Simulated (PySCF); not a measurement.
A series of related molecules.

All values: PBE0/pcSseg-1 (PySCF) at GFN2-xTB geometries, gas phase, one conformer each.

Question: Rank by the lowest IAO charge on any atom, lowest value first.
A. `CC(=S)C1=C[SiH2][C@H]2C[C@@H]1C2`
B. `O=CC1=C[SiH2][C@H]2C[C@@H]1C2`
C. `C1[SiH2][C@H]2C[C@@H](C=1O[SiH3])C2`
D. `C1[C@H]2C(CO)=C[SiH2][C@@H]1C2`
E. `[C@H]12C[C@@H]([SiH2]C=C2)C1`
F. `C=NC1=C[SiH2][C@H]2C[C@@H]1C2`

Answer: C (-0.582 e), D (-0.546 e), F (-0.515 e), E (-0.453 e), A (-0.434 e), B (-0.405 e).

Question: Rank by dipole moment, lowest first.
A. `[CH2:1]=[N:2][C:3]1=[CH:4][SiH2:5][C@H:6]2[CH2:7][C@@H:8]1[CH2:9]2` with C1–N2–C3–C4 54°
B. `[SiH3:1][CH2:2][C:3]1=[CH:4][SiH2:5][C@H:6]2[CH2:7][C@@H:8]1[CH2:9]2` with Si1–C2–C3–C4 -98°
C. `N#CC1=C[SiH2][C@H]2C[C@@H]1C2`
D. `[N:1]#[C:2][CH2:3][C:4]1=[CH:5][SiH2:6][C@H:7]2[CH2:8][C@@H:9]1[CH2:10]2` with C2–C3–C4–C5 119°
E. `[CH3:1][C:2](=[S:3])[C:4]1=[CH:5][SiH2:6][C@H:7]2[CH2:8][C@@H:9]1[CH2:10]2` with C1–C2–C4–C5 2°
F. `C1=C[C@H]2C[C@H](C2)[SiH2]1`

Answer: F (0.81 D), B (1.06 D), A (1.21 D), E (2.42 D), D (3.52 D), C (4.31 D).

Question: Rank by HOMO energy, highest first.
A. `[SiH3]CC1=C[SiH2][C@H]2C[C@@H]1C2`
B. `O=CC1=C[SiH2][C@H]2C[C@@H]1C2`
C. `CSC1=C[SiH2][C@H]2C[C@@H]1C2`
D. `[SiH2]1[C@H]2C[C@@H](C(CO)=C1)C2`
E. `C1[C@H]2C[C@@H]1C(CC#N)=C[SiH2]2`
F. `C=C(C)C1=C[SiH2][C@H]2C[C@@H]1C2`

Answer: C (-6.20 eV), F (-6.64 eV), A (-6.81 eV), D (-7.25 eV), B (-7.47 eV), E (-7.62 eV).

All values together:

| SMILES | change | formula | μ (D) | HOMO (eV) | LUMO (eV) | lowest IAO charge (e) | highest IAO charge (e) | lowest Hirshfeld charge (e) | highest Hirshfeld charge (e) |
| --- | --- | --- | --- | --- | --- | --- | --- | --- | --- |
| C1=C[C@H]2C[C@H](C2)[SiH2]1 | parent | C6H10Si | 0.81 | -7.28 | -0.23 | -0.453 (C) | +0.742 (Si) | -0.153 (C) | +0.330 (Si) |
| [SiH3]CC1=C[SiH2][C@H]2C[C@@H]1C2 | H on C replaced by CH2SiH3 | C7H14Si2 | 1.06 | -6.81 | -0.22 | -0.530 (C) | +0.746 (Si) | -0.169 (C) | +0.324 (Si) |
| N#CC1=C[SiH2][C@H]2C[C@@H]1C2 | H on C replaced by CN | C7H9NSi | 4.31 | -7.83 | -1.77 | -0.405 (C) | +0.752 (Si) | -0.220 (N) | +0.346 (Si) |
| OCC1=C[SiH2][C@H]2C[C@@H]1C2 | H on C replaced by CH2OH | C7H12OSi | 0.75 | -7.25 | -0.38 | -0.546 (O) | +0.745 (Si) | -0.223 (O) | +0.328 (Si) |
| [SiH3]OC1=C[SiH2][C@H]2C[C@@H]1C2 | H on C replaced by OSiH3 | C6H12OSi2 | 0.56 | -6.75 | 0.14 | -0.582 (O) | +0.868 (Si) | -0.200 (C) | +0.392 (Si) |
| O=CC1=C[SiH2][C@H]2C[C@@H]1C2 | H on C replaced by CHO | C7H10OSi | 2.79 | -7.47 | -2.02 | -0.405 (C) | +0.748 (Si) | -0.218 (O) | +0.341 (Si) |
| CSC1=C[SiH2][C@H]2C[C@@H]1C2 | H on C replaced by SCH3 | C7H12SSi | 0.53 | -6.20 | -0.09 | -0.510 (C) | +0.754 (Si) | -0.184 (C) | +0.327 (Si) |
| C=NC1=C[SiH2][C@H]2C[C@@H]1C2 | H on C replaced by N=CH2 | C7H11NSi | 1.21 | -6.59 | -1.08 | -0.515 (C) | +0.751 (Si) | -0.179 (C) | +0.325 (Si) |
| N#CCC1=C[SiH2][C@H]2C[C@@H]1C2 | H on C replaced by CH2CN | C8H11NSi | 3.52 | -7.62 | -0.66 | -0.458 (C) | +0.750 (Si) | -0.230 (N) | +0.336 (Si) |
| CC(=S)C1=C[SiH2][C@H]2C[C@@H]1C2 | H on C replaced by C(S)CH3 | C8H12SSi | 2.42 | -6.26 | -2.71 | -0.434 (C) | +0.747 (Si) | -0.123 (C) | +0.337 (Si) |
| C=C(C)C1=C[SiH2][C@H]2C[C@@H]1C2 | H on C replaced by isopropenyl | C9H14Si | 0.70 | -6.64 | -0.86 | -0.466 (C) | +0.746 (Si) | -0.156 (C) | +0.327 (Si) |
| C=CC1=C[SiH2][C@H]2C[C@@H]1C2 | H on C replaced by vinyl | C8H12Si | 0.78 | -6.66 | -1.11 | -0.455 (C) | +0.745 (Si) | -0.150 (C) | +0.328 (Si) |

Conformers: `[SiH3:1][CH2:2][C:3]1=[CH:4][SiH2:5][C@H:6]2[CH2:7][C@@H:8]1[CH2:9]2` with Si1–C2–C3–C4 -98°; `[OH:1][CH2:2][C:3]1=[CH:4][SiH2:5][C@H:6]2[CH2:7][C@@H:8]1[CH2:9]2` with H–O1–C2–C3 57°, O1–C2–C3–C4 -132°; `[SiH3:1][O:2][C:3]1=[CH:4][SiH2:5][C@H:6]2[CH2:7][C@@H:8]1[CH2:9]2` with Si1–O2–C3–C4 -3°; `[O:1]=[CH:2][C:3]1=[CH:4][SiH2:5][C@H:6]2[CH2:7][C@@H:8]1[CH2:9]2` with O1–C2–C3–C4 180°; `[CH3:1][S:2][C:3]1=[CH:4][SiH2:5][C@H:6]2[CH2:7][C@@H:8]1[CH2:9]2` with C1–S2–C3–C4 2°; `[CH2:1]=[N:2][C:3]1=[CH:4][SiH2:5][C@H:6]2[CH2:7][C@@H:8]1[CH2:9]2` with C1–N2–C3–C4 54°; `[N:1]#[C:2][CH2:3][C:4]1=[CH:5][SiH2:6][C@H:7]2[CH2:8][C@@H:9]1[CH2:10]2` with C2–C3–C4–C5 119°; `[CH3:1][C:2](=[S:3])[C:4]1=[CH:5][SiH2:6][C@H:7]2[CH2:8][C@@H:9]1[CH2:10]2` with C1–C2–C4–C5 2°; `[CH2:1]=[C:2]([CH3:3])[C:4]1=[CH:5][SiH2:6][C@H:7]2[CH2:8][C@@H:9]1[CH2:10]2` with C1–C2–C4–C5 141°; `[CH2:1]=[CH:2][C:3]1=[CH:4][SiH2:5][C@H:6]2[CH2:7][C@@H:8]1[CH2:9]2` with C1–C2–C3–C4 180°.

Q: Give the shifts from the parent, `C1=C[C@H]2C[C@H](C2)[SiH2]1`.

A: 
```
                           SMILES  change in μ (D)  change in HOMO (eV)  change in LUMO (eV)
[SiH3]CC1=C[SiH2][C@H]2C[C@@H]1C2            +0.25                +0.47                +0.01
    N#CC1=C[SiH2][C@H]2C[C@@H]1C2            +3.50                -0.55                -1.54
     OCC1=C[SiH2][C@H]2C[C@@H]1C2            -0.06                +0.03                -0.15
[SiH3]OC1=C[SiH2][C@H]2C[C@@H]1C2            -0.25                +0.53                +0.37
    O=CC1=C[SiH2][C@H]2C[C@@H]1C2            +1.98                -0.19                -1.79
     CSC1=C[SiH2][C@H]2C[C@@H]1C2            -0.28                +1.08                +0.14
    C=NC1=C[SiH2][C@H]2C[C@@H]1C2            +0.40                +0.69                -0.85
   N#CCC1=C[SiH2][C@H]2C[C@@H]1C2            +2.71                -0.34                -0.43
 CC(=S)C1=C[SiH2][C@H]2C[C@@H]1C2            +1.61                +1.02                -2.48
 C=C(C)C1=C[SiH2][C@H]2C[C@@H]1C2            -0.11                +0.64                -0.63
    C=CC1=C[SiH2][C@H]2C[C@@H]1C2            -0.03                +0.62                -0.88
```

Timing: 12 timed runs behind this (PBE0/pcSseg-1 NMR shielding; inputs of 17 to 24 atoms) needed 68 s to 3.3 min of wall time each (median 93 s), on one thread of Arm Neoverse N1 or Intel Xeon at 2.5 GHz. The hosts were shared, so the times are rough.
